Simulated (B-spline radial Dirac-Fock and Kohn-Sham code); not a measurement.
## Conversion-electron coefficients: Am, 1560 keV

Z = 95 (americium), transition energy 1560 keV. Model: a Dirac-Hartree-Slater potential of the neutral atom with a Latter tail (no hole, which puts coefficients of high multipoles low close above an edge), finite nucleus with surface currents. Program: a B-spline atomic structure program. Subshells that would emit electrons below 1 keV are left out, and so is internal pair formation.

```
subshell  electron energy (keV)        E3        E5        M1        M2        M5
       K                1435.02   0.00920    0.0263    0.0121    0.0276    0.0961
      L1                1536.19   0.00172   0.00622   0.00209   0.00510    0.0234
      L2                1537.05  0.000773   0.00500  0.000265  0.000770   0.00666
      L3                1541.49  6.13e-05  0.000366  9.63e-06  3.82e-05   0.00222
      M1                1553.87  0.000418   0.00158  0.000502   0.00124   0.00596
      M2                1554.26  0.000212   0.00140  7.16e-05  0.000210   0.00187
      M3                1555.30  1.77e-05  0.000109  2.72e-06  1.11e-05  0.000685
      M4                1555.90  2.03e-07  5.22e-06  1.78e-08  1.34e-07  1.53e-05
      M5                1556.11  1.10e-07  7.11e-07  3.21e-08  4.85e-08  2.51e-06
      N1                1558.38  0.000116  0.000445  0.000139  0.000344   0.00168
      N2                1558.56  5.91e-05  0.000393  1.99e-05  5.85e-05  0.000525
      N3                1558.84  4.95e-06  3.08e-05  7.55e-07  3.10e-06  0.000194
      N4                1559.12  6.49e-08  1.69e-06  5.67e-09  4.28e-08  4.94e-06
      N5                1559.17  3.50e-08  2.28e-07  1.02e-08  1.53e-08  8.14e-07
      N6                1559.54  3.65e-11  3.81e-10  5.85e-12  1.25e-11  2.11e-09
      N7                1559.55  6.21e-11  2.27e-10  2.52e-11  3.38e-11  2.39e-10
   total                           0.0126    0.0421    0.0153    0.0355     0.140
```

Q: For a pure E5 transition, what fraction of decays emits a photon?

A: 1/(1 + α) = 0.960 with the total α = 0.0421; the total includes the outer subshells that are not listed, and pair formation is not counted.

Values without a named source are computed, but for edge energies of neutral atoms, which are taken from tables.
